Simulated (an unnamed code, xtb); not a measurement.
One start relaxed at several levels (xtb for GFN2-xTB, else the unnamed code in def2-TZVP; the unnamed code runs restricted): C2H10OSi2 (intended: SMILES COC[SiH2][SiH3]), force-field geometry of the drawing.

```xyz
15

C      0.0606     1.4814    -2.0441
O     -0.4346     0.7894    -0.9207
C      0.5415     0.7978     0.0965
Si    -0.1150    -0.1434     1.5684
Si    -0.5196    -2.2586     0.9768
H      0.2804     2.5445    -1.7988
H      0.9651     0.9824    -2.4580
H     -0.7174     1.4739    -2.8348
H      0.7626     1.8360     0.4307
H      1.4759     0.2931    -0.2368
H     -1.3603     0.4829     2.0359
H      0.8830    -0.1211     2.6477
H      0.7283    -2.8793     0.5084
H     -1.5135    -2.2778    -0.1067
H     -1.0368    -3.0014     2.1356
```
Charge 0, spin multiplicity 1.

Bonds are judged by distance (1.2 times the sum of covalent radii, 1.32 for bridging hydrogen, 1.5 where pieces are held stiffly; atoms across a flat four-ring of two O, N, S or halogen bridges, and doubly bridged s-block atoms, are not joined).

```
level     first stationary point  lowering from it (kcal/mol)  final structure  point group   C–O bonds (Å)  C–Si bonds (Å)  Si–Si bonds (Å)  lowest mode (cm⁻¹)  rough cost (core-s, shared machine)
--------  ----------------------  ---------------------------  ---------------  -----------  --------------  --------------  ---------------  ------------------  -----------------------------------
GFN2-xTB                 minimum                          0.0       same bonds           C1  1.401 to 1.416           1.909            2.309                  34                                    -
PBE                      minimum                          0.0       same bonds           C1  1.420 to 1.424           1.908            2.349                  48                                  500
PBE0                     minimum                          0.0       same bonds           C1             ___             ___              ___                  49                                  900
```

Estimate the withheld PBE0 entries.


- PBE0, C–O bonds (Å): 1.403 to 1.408
- PBE0, C–Si bonds (Å): 1.896
- PBE0, Si–Si bonds (Å): 2.341
